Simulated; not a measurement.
Computed with an electronic-structure code on PBE0-D4/def2-TZVP structures; ΔE is electronic, products minus reactants. CCSD(T)/CBS is the MP2 limit (def2-TZVPP, def2-QZVPP) plus CCSD(T) − MP2 in def2-TZVPP, frozen cores. This one scheme is used for every species. DFT in def2-TZVPP. B3LYP here is the variant with VWN-RPA as its local correlation; programs differ in this. Each species was taken in one conformer, which may not be the lowest.

Consider the ligand exchange at the Si–Cl bond: `CO[SiH](F)Cl` + `S[SiH2]Cl` → `CO[SiH](F)S[SiH2]Cl` + HCl.

`CO[SiH](F)Cl`:

Z-matrix (Å, degrees):
```
C
O 1 1.415
H 1 1.093 2 111.0
H 1 1.090 2 107.8 3 119.3
H 1 1.093 2 110.8 3 -121.5
Si 2 1.609 1 128.0 3 52.9
Cl 6 2.040 2 111.0 1 -50.7
F 6 1.588 2 111.1 1 67.1
H 6 1.465 2 108.4 1 -172.9
```

`S[SiH2]Cl`:

Z-matrix (Å, degrees):
```
Si
Cl 1 2.054
S 1 2.120 2 112.9
H 1 1.478 2 108.5 3 -116.6
H 1 1.479 2 106.5 3 122.3
H 3 1.344 1 94.3 2 70.4
```

`CO[SiH](F)S[SiH2]Cl`:

Cartesian coordinates in Å:
```
C -1.380 -0.441 2.312
O -1.630 0.077 1.020
Si -0.550 0.582 -0.067
F 0.151 1.927 0.422
S 0.960 -0.908 -0.285
Si 1.832 -0.161 -2.074
Cl 0.904 -0.914 -3.741
H -2.335 -0.742 2.741
H -0.723 -1.315 2.265
H -0.924 0.316 2.956
H -1.255 0.877 -1.323
H 1.712 1.312 -2.131
H 3.239 -0.610 -2.093
```

HCl:

Cartesian coordinates in Å:
```
Cl -0.217 0.549 0.247
H 0.217 -0.549 -0.247
```

```json
{"level": "PBE-D4", "ΔE (kJ/mol)": "34.9", "difference from CCSD(T)/CBS": "-4.1"}
{"level": "PBE0-D4", "ΔE (kJ/mol)": "36.5", "difference from CCSD(T)/CBS": "-2.5"}
{"level": "B3LYP-D4", "ΔE (kJ/mol)": "39.7", "difference from CCSD(T)/CBS": "0.7"}
{"level": "ωB97X-V", "ΔE (kJ/mol)": "41.8", "difference from CCSD(T)/CBS": "2.8"}
{"level": "PBE", "ΔE (kJ/mol)": "41.7", "difference from CCSD(T)/CBS": "2.7"}
{"level": "r2SCAN", "ΔE (kJ/mol)": "42.6", "difference from CCSD(T)/CBS": "3.6"}
{"level": "PBE0", "ΔE (kJ/mol)": "42.9", "difference from CCSD(T)/CBS": "3.9"}
{"level": "B3LYP", "ΔE (kJ/mol)": "50.5", "difference from CCSD(T)/CBS": "11.5"}
{"level": "MP2/def2-TZVPP", "ΔE (kJ/mol)": "38.5", "difference from CCSD(T)/CBS": "-0.5"}
{"level": "SCS-MP2/def2-TZVPP", "ΔE (kJ/mol)": "42.2", "difference from CCSD(T)/CBS": "3.2"}
{"level": "CCSD/def2-TZVPP", "ΔE (kJ/mol)": "42.7", "difference from CCSD(T)/CBS": "3.7"}
{"level": "CCSD(T)/def2-TZVPP", "ΔE (kJ/mol)": "39.6", "difference from CCSD(T)/CBS": "0.6"}
{"level": "HF/def2-QZVPP", "ΔE (kJ/mol)": "57.8", "difference from CCSD(T)/CBS": "18.8"}
{"level": "SCS-MP2/def2-QZVPP", "ΔE (kJ/mol)": "42.1", "difference from CCSD(T)/CBS": "3.1"}
{"level": "HF/CBS(def2)", "ΔE (kJ/mol)": "57.8", "difference from CCSD(T)/CBS": "18.8"}
{"level": "CCSD/CBS(def2)", "ΔE (kJ/mol)": "42.2", "difference from CCSD(T)/CBS": "3.2"}
{"level": "CCSD(T)/CBS", "ΔE (kJ/mol)": "39.0", "difference from CCSD(T)/CBS": "0"}
```

Largest T1 diagnostic among the species: 0.011.

In def2-TZVPP, CCSD(T) changes the Hartree–Fock value by −17.8 kJ/mol (the triples alone add −3.1 kJ/mol) and MP2 changes it by −18.9 kJ/mol. The D4 term adds −10.8 kJ/mol with B3LYP and −6.3 kJ/mol with PBE0; it sums over pairs of atoms, weighted by their polarisabilities, and B3LYP, whose exchange is more repulsive, gets the larger term.

CCSD(T)/CBS has its own doubt, a few kJ/mol and more with outer-core shells, so smaller differences from it don't rank the levels.

Wall-clock times of runs on species here (2 to 13 atoms): CCSD(T)/def2-QZVPP single point, 0.95 s on 2 threads; PBE0-D4/def2-TZVPP single point (4 runs), 0.2 to 8.5 s each on 2 to 4 threads, plus one NVIDIA H100 GPU for one of the runs; B3LYP-D4/def2-TZVPP single point (4 runs), 0.25 to 6.5 s each on 2 to 4 threads, plus one NVIDIA H100 GPU for one of the runs; MP2/def2-QZVPP single point (3 runs), 8 to 9 s each on 2 to 4 threads, plus one NVIDIA H100 GPU for one of the runs; PBE0-D4/def2-TZVP relaxation (4 runs), 0.65 s to 2.8 min each on 2 to 4 threads, plus one NVIDIA H100 GPU for one of the runs; PBE0-D4/def2-TZVP vibrational analysis (3 runs), 1.5 to 58 s each on 2 to 4 threads. They ran on AMD EPYC 7R13 or Intel Xeon 6975P-C (where recorded). Some hosts and some GPUs were shared, and the program was a development build.
